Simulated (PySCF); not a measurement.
Intended: Br4Hf, charge -1, doublet, geometry from GFN2-xTB (such geometries of metal compounds can be far from the true shape) (the multiplicity is a formal guess) (core potentials on Hf) (in this run its highest filled SCF level lies above zero, so its values depend strongly on the basis, on diffuse functions most of all), DF-BLYP/def2-SVP (PySCF).

PySCF was given this input:
```python
from pyscf import gto, scf, dft

mol = gto.Mole()
mol.atom = '''
    Hf   -0.00000000   -0.00000000    0.00000000
    Br    1.98265478   -0.57525219   -1.45471743
    Br    0.76757541    0.30647817    2.38640671
    Br   -1.05725078    2.13976563   -0.82562807
    Br   -1.69297941   -1.87099161   -0.10606121
'''
mol.basis = 'def2-svp'
mol.ecp = {'Hf': 'def2-svp'}
mol.charge = -1
mol.spin = 1
mol.verbose = 4
mol.build()

mf = dft.UKS(mol)
mf.xc = 'blyp'
mf.max_cycles = 200
mf.conv_tol = 1e-2
mf = mf.density_fit(auxbasis='def2-universal-jkfit')
mf.kernel()
mf.analyze()
```

It wrote (shortened):

```
PySCF version 2.14.0

[INPUT] verbose = 4
[INPUT] num. atoms = 5
[INPUT] num. electrons = 153
[INPUT] charge = -1
[INPUT] spin (= nelec alpha-beta = 2S) = 1
[INPUT] symmetry False subgroup None
[INPUT] Mole.unit = angstrom
[INPUT] Symbol           X                Y                Z      unit          X                Y                Z       unit  Magmom
[...]
nuclear repulsion = 1295.12573030205
number of shells = 60
number of NR pGTOs = 353
number of NR cGTOs = 160
basis = def2-svp
ecp = {'Hf': 'def2-svp'}

******** <class 'pyscf.df.df_jk.DFUKS'> ********
method = DFUKS
initial guess = minao
damping factor = 0
level_shift factor = 0
DIIS = <class 'pyscf.scf.diis.CDIIS'>
diis_start_cycle = 1
diis_space = 8
diis_damp = 0
SCF conv_tol = 0.01
SCF conv_tol_grad = None
SCF max_cycles = 50
direct_scf = False
number electrons alpha = 77  beta = 76
XC library pyscf.dft.libxc version 7.1.2
    S. Lehtola, C. Steigemann, M. J. T. Oliveira, and M. A. L. Marques,  SoftwareX 7, 1–5 (2018)
XC functionals = blyp
    A. D. Becke,  Phys. Rev. A 38, 3098 (1988)
    C. Lee, W. Yang, and R. G. Parr,  Phys. Rev. B 37, 785 (1988)
    B. Miehlich, A. Savin, H. Stoll, and H. Preuss,  Chem. Phys. Lett. 157, 200 (1989)
radial grids:
    Treutler-Ahlrichs [JCP 102, 346 (1995); DOI:10.1063/1.469408] (M4) radial grids

becke partition: Becke, JCP 88, 2547 (1988); DOI:10.1063/1.454033
pruning grids: <function nwchem_prune>
grids dens level: 3
symmetrized grids: False
atomic radii adjust function: <function treutler_atomic_radii_adjust>
small_rho_cutoff = 0
<class 'pyscf.df.df_jk.DFUKS'> does not have attributes  max_cycles
Set gradient conv threshold to 0.1
tot grids = 105488
init E= -10327.211084163

cycle= 1 E= -10342.2722921626  delta_E= -15.1  |g|= 1.69  |ddm|= 5.57

cycle= 2 E= -10340.5081346049  delta_E= 1.76  |g|= 2.13  |ddm|= 5.95
cycle= 3 E= -10343.7639605191  delta_E= -3.26  |g|= 0.248  |ddm|= 5.25
cycle= 4 E= -10343.7819239095  delta_E= -0.018  |g|= 0.17  |ddm|= 1.62
cycle= 5 E= -10343.7986123354  delta_E= -0.0167  |g|= 0.0613  |ddm|= 1.54
cycle= 6 E= -10343.8000080346  delta_E= -0.0014  |g|= 0.0452  |ddm|= 1.47
Extra cycle  E= -10343.7961079804  delta_E= 0.0039  |g|= 0.0835  |ddm|= 1.54
converged SCF energy = -10343.7961079804  <S^2> = 0.75419733  2S+1 = 2.0041929
**** SCF Summaries ****
Total Energy =                      -10343.796107980440866
Nuclear Repulsion Energy =            1295.125730302054308
One-electron Energy =               -17020.672696031459054
[...]
spin_pop of  3 Br 2s       -0.00000
spin_pop of  3 Br 3s       -0.00001
spin_pop of  3 Br 4s       -0.00008
spin_pop of  3 Br 5s        0.00006
spin_pop of  3 Br 2px       0.00000
spin_pop of  3 Br 2py       0.00000
spin_pop of  3 Br 2pz      -0.00000
spin_pop of  3 Br 3px       0.00001
spin_pop of  3 Br 3py      -0.00000
spin_pop of  3 Br 3pz      -0.00000
spin_pop of  3 Br 4px       0.00811
spin_pop of  3 Br 4py      -0.00257
spin_pop of  3 Br 4pz      -0.00688
spin_pop of  3 Br 5px       0.01016
spin_pop of  3 Br 5py       0.00226
spin_pop of  3 Br 5pz       0.00025
spin_pop of  3 Br 3dxy      0.00000
spin_pop of  3 Br 3dyz     -0.00000
spin_pop of  3 Br 3dz^2    -0.00000
spin_pop of  3 Br 3dxz     -0.00000
spin_pop of  3 Br 3dx2-y2    0.00000
spin_pop of  3 Br 4dxy      0.00727
spin_pop of  3 Br 4dyz      0.00054
spin_pop of  3 Br 4dz^2     0.00042
spin_pop of  3 Br 4dxz      0.00011
spin_pop of  3 Br 4dx2-y2    0.00610
spin_pop of  3 Br 5dxy      0.00019
spin_pop of  3 Br 5dyz      0.00001
spin_pop of  3 Br 5dz^2     0.00004
spin_pop of  3 Br 5dxz      0.00000
spin_pop of  3 Br 5dx2-y2    0.00010
spin_pop of  4 Br 1s       -0.00000
spin_pop of  4 Br 2s       -0.00000
spin_pop of  4 Br 3s       -0.00001
spin_pop of  4 Br 4s       -0.00008
spin_pop of  4 Br 5s        0.00011
spin_pop of  4 Br 2px       0.00000
spin_pop of  4 Br 2py       0.00000
spin_pop of  4 Br 2pz       0.00000
spin_pop of  4 Br 3px       0.00000
spin_pop of  4 Br 3py       0.00000
spin_pop of  4 Br 3pz       0.00000
spin_pop of  4 Br 4px      -0.00237
spin_pop of  4 Br 4py       0.00067
spin_pop of  4 Br 4pz       0.00035
spin_pop of  4 Br 5px       0.00480
spin_pop of  4 Br 5py       0.00459
spin_pop of  4 Br 5pz       0.00443
spin_pop of  4 Br 3dxy     -0.00000
spin_pop of  4 Br 3dyz     -0.00000
spin_pop of  4 Br 3dz^2    -0.00000
spin_pop of  4 Br 3dxz     -0.00000
spin_pop of  4 Br 3dx2-y2    0.00000
spin_pop of  4 Br 4dxy      0.00047
spin_pop of  4 Br 4dyz      0.00342
spin_pop of  4 Br 4dz^2     0.00114
spin_pop of  4 Br 4dxz      0.00122
spin_pop of  4 Br 4dx2-y2    0.00864
spin_pop of  4 Br 5dxy      0.00002
spin_pop of  4 Br 5dyz      0.00009
spin_pop of  4 Br 5dz^2     0.00006
spin_pop of  4 Br 5dxz      0.00001
spin_pop of  4 Br 5dx2-y2    0.00019
In total            77.00000 | 76.00000

WARN: System has nonzero charge -1; the dipole moment is origin-dependent.
Location of origin: [0. 0. 0.]

Dipole moment(X, Y, Z, Debye): -0.00022,  0.00063,  0.00036
```

Question: Find the mistake and give the fix.

Answer: mf.max_cycles is no attribute (max_cycle is), and conv_tol is loose. The run ends without an error, but with the wrong result: -10343.79611 Eh against -10343.80180 Eh for the correct input (3.57 kcal/mol). Mend: drop both lines.
```diff
 mf.xc = 'blyp'
-mf.max_cycles = 200
-mf.conv_tol = 1e-2
 mf = mf.density_fit(auxbasis='def2-universal-jkfit')
```
